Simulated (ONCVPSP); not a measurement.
uranium: one change to an ONCV potential, before and after

* Element: uranium
* Generator: ONCVPSP 4.0.1
* Type: optimised norm-conserving Vanderbilt (ONCV)
* Functional: PBE
* Relativity: scalar-relativistic
* Frozen core: [Xe] 4f14 5d10
* Valence charge: 14
* Reference configuration: 5f3 6s2 6p6 6d1 7s1.75 7p0.25
* Partial waves: 6s+7s: rc 2.70 bohr, ncon 4, nbas 8, qcut 4.3 1/bohr, 3 projectors, debl 3.4 Ha; 6p+7p: rc 3.40 bohr, ncon 4, nbas 9, qcut 4 1/bohr, 2 projectors; 6d: rc 3.10 bohr, ncon 5, nbas 9, qcut 3.2 1/bohr, 2 projectors, debl 3.7 Ha; 5f: rc 1.60 bohr, ncon 3, nbas 7, qcut 10.5 1/bohr, 2 projectors, debl 2.3 Ha
* Local potential: polynomial inside 1.40 bohr (lpopt 5, dvloc0 0 Ha)
* Core correction: none

Change: d: debl 0.9.

Cutoffs: the cutoffs (Ha) at which the residual kinetic energy of the hardest occupied pseudo-wave falls to 1 and 0.1 mHa per electron; they do not see the model core or the augmentation charge, which bear on the density cutoff. Errors are all-electron minus pseudo energies relative to the spin-unpolarised reference configuration.

Q: What does the change do?

A: The potential gets neither clearly harder nor softer (41 Ha and 46 Ha → 41 Ha and 46 Ha); the errors of the 4 common tests hardly move; the range in which the d phases agree widens (upper end 1.2 → 3.1); neither file shows a bound ghost.

```tsv
quantity	base	changed
cutoff, loose	41 Ha	41 Ha
cutoff, tight	46 Ha	46 Ha
bound ghosts	none	none
GHOST(+) flags under 300 eV	p at 21.2 eV, s at 28.3 eV, d at 140.1 eV	p at 21.2 eV, s at 28.3 eV, d at 97.7 eV
error for 5f3 6s2 6p6 6d1 7s2 7p0, meV [ΔE -0.78 eV]	+0.4	+0.4
error for 5f3 6s2 6p6 6d1 7s1 7p0, meV [ΔE 5.93 eV]	-3.5	-3.5
error for 5f3 6s2 6p6 6d1 7s0 7p0, meV [ΔE 17.98 eV]	-9.1	-9.3
error for 5f3 6s2 6p6 6d1 7s0 7p1, meV [ΔE 9.93 eV]	-4.6	-4.7
s: phases at 2.74 bohr within 0.05 rad from the reference energy up to (Ha; the scan ends near 5)	1.0	1.0
p: phases at 3.46 bohr within 0.05 rad from the reference energy up to (Ha; the scan ends near 5)	0.7	0.7
d: phases at 3.14 bohr within 0.05 rad from the reference energy up to (Ha; the scan ends near 5)	1.2	3.1
f: phases at 1.63 bohr within 0.05 rad from the reference energy up to (Ha; the scan ends near 5)	to the end of the scan	to the end of the scan
```

The phases are scanned on a grid, which can step over a narrow ghost, so a range of agreement may be shorter than given.

Of two timed runs behind this, the shorter needed 6.3 s of wall time and the longer 6.4 s, on one thread (processor not recorded).
